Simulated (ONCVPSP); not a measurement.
PW91 ONCV dataset for zinc (Zn), fully relativistic all-electron reference.

```json
{
 "Element": "Zn (Z = 30)",
 "Generator": "ONCVPSP 4.0.1",
 "Type": "optimised norm-conserving Vanderbilt (ONCV)",
 "Functional": "PW91",
 "Relativity": "fully relativistic",
 "Frozen core": "[Ne]",
 "Valence charge": "20",
 "Reference configuration": "3s2 3p6 3d9 (charge +3)",
 "Partial waves": "3s: rc 0.65 bohr, ncon 4, nbas 8, qcut 11.2 1/bohr, 1 projector; 3p: rc 1.15 bohr, ncon 4, nbas 9, qcut 9.6 1/bohr, 1 projector; 3d: rc 1.05 bohr, ncon 5, nbas 10, qcut 12.1 1/bohr, 2 projectors, debl 3.5 Ha",
 "Local potential": "polynomial inside 0.60 bohr (lpopt 5, dvloc0 0 Ha)",
 "Core correction": "polynomial model core, fcfact 0.2"
}
```

Open shells are filled in proportion to 2j + 1.

All-electron outer shells of the reference configuration (PW91, scalar-relativistic, ld1.x):

```
shell  level (eV)  outermost node (bohr)  outermost maximum (bohr)
   3s     -171.12                   0.28                      0.59
   3p     -125.17                   0.25                      0.59
   3d      -50.84                      –                      0.56
```

(1) Estimate the cutoffs (Ha) at which the residual kinetic energy of the hardest occupied pseudo-wave falls to 1 and 0.1 mHa per electron.

(2) What does a ghost test show?

(3) Which valence shell sets the plane-wave cutoff?

Results:

(1) 298 Ha and 405 Ha.

(2) No bound ghost flagged; no localised positive-energy state flagged.

(3) 3s: 298 Ha for 1 mHa per electron, against 140 Ha for 3d.

Its largest configuration-test error is +316 meV (3s2 3p6 3d10 4s2). 1 of 4 tests not solved or not reliable.

The ONCVPSP run behind this took 6.5 s of wall time on one thread (processor not recorded).
